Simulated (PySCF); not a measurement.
Constitutional and geometric isomers with formula H6O2Si3. Gas-phase values, no solvent. One relaxed conformer stands for each flexible species; it need not be the lowest. Strings in code marks are SMILES.

Computed with PBE-D3(BJ)/def2-TZVP // B3LYP-D3(BJ)/def2-TZVP (PySCF). All candidates: neutral, multiplicity 1. Excitations are Tamm–Dancoff values on a coarser integration grid. The basis has no diffuse functions, so Rydberg states are missing or too high.

```
Quantity                Value
-------------------  --------
T1 excitation (TDA)   2.78 eV
S1 excitation (TDA)   3.32 eV
HOMO                 -6.38 eV
```

### Question
Say which member has these values.
(A) `O=[Si](O)[SiH2][SiH3]` (Si–Si–O–H torsion -178°, O–Si–Si–Si torsion -108°)
(B) `O=[SiH][Si@@H](O)[SiH3]` (O–Si–Si–Si torsion 119°, Si–Si–O–H torsion -2°)
(C) `O1[SiH2]O[SiH2][SiH2]1`
(D) `O[Si@@]1([SiH3])O[SiH2]1` (H–O–Si–Si torsion 178°)

### Answer
B, `O=[SiH][Si@@H](O)[SiH3]` (O–Si–Si–Si torsion 119°, Si–Si–O–H torsion -2°). The others give `O=[Si](O)[SiH2][SiH3]` (Si–Si–O–H torsion -178°, O–Si–Si–Si torsion -108°): 3.83 eV, 4.23 eV, -6.49 eV; `O[Si@@]1([SiH3])O[SiH2]1` (H–O–Si–Si torsion 178°): 3.31 eV, 4.52 eV, -5.55 eV; `O1[SiH2]O[SiH2][SiH2]1`: 4.77 eV, 5.45 eV, -6.74 eV
